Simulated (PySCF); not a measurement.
## Ionisation energy of Po⁷⁴⁺ by level of theory

Po⁷⁴⁺ [Ne] → Po⁷⁵⁺ [He] 2s2 2p5 [2p1/2^2 2p3/2^3, M_J = 3/2], as a difference of total energies. Computed with PySCF 2.14 in an uncontracted even-tempered set (16 s from 64 bohr⁻², ratio 2.4; 13 p from 83 bohr⁻², ratio 2.4; 5 d from 290 bohr⁻², ratio 2.6; 4 f from 430 bohr⁻², ratio 2.6), with the two-component X2C-1e Hamiltonian. Correlated levels: nothing frozen; the 22 highest virtual spinors dropped. "Screened" scales the spin-orbit matrix elements by Boettger's factors to mimic the two-electron term; Breit and QED terms are absent.

```tsv
method	ionisation energy (eV)
GHF (spin-free)	21385.2
GMP2 (spin-free)	21386.9
GHF (screened spin-orbit)	20691.6
GMP2 (screened spin-orbit)	20693.3
```

For this ion Breit and QED terms and the two-electron picture change, all absent here, outweigh the correlation shift from GHF to GMP2.

The spin-free rows lack the spin-orbit shift.

For comparison: 20670 ± 90 eV (theoretical estimate listed by NIST; NIST Atomic Spectra Database, ionization energies).
